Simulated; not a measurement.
Og, 118 electrons, occupied as [Rn] 5f14 6d10 7s2 7p6 (a chosen configuration; the ground configuration is not known). Method: scalar-relativistic Kohn-Sham, SCAN, spin-unpolarised, spherical densities, finite nucleus; meta-GGA in the generalised Kohn-Sham scheme; Fermi nuclear charge, rms radius 6.14 fm (estimated from 0.836 A^(1/3) + 0.57 fm); computed with a radial shooting solver on a logarithmic mesh with Libxc functionals.

Normalised radial functions P(r) = r R(r), r in bohr:

```
   r/bohr * 5d, o 7s (the largest magnitude, 1.5, reaches the edge; | marks zero, & curves that meet)
 0.002419                             * o
 0.003879                             * o
 0.006219                             *o
  0.00997                             o*
  0.01598                           o | *
  0.02562                           o |    *
  0.04108                             o         *
  0.06586                             |  o         *
   0.1056                             o *
   0.1706             *           o   |
   0.2736                         *   |   o
   0.4386                             |o                         *
   0.7031                    o        |                   *
    1.127                             |  *    o
    1.807                             *               o
    2.897                             *     o
    4.645                             *o
    7.447                             &
```

5d: eigenvalue -395.51 eV, 2 radial nodes at r = 0.112, 0.290 bohr, <r> = 0.534 bohr, 90 % of the charge inside 0.766 bohr. 7s: eigenvalue -27.775 eV, 6 radial nodes at r = 0.00875, 0.0398, 0.105, 0.226, 0.453, 0.939 bohr, <r> = 1.81 bohr, 90 % of the charge inside 2.60 bohr.

Run time: the run behind this took 0.25 s on one thread of Arm Neoverse N1. The host was shared with other jobs, which can slow a run.
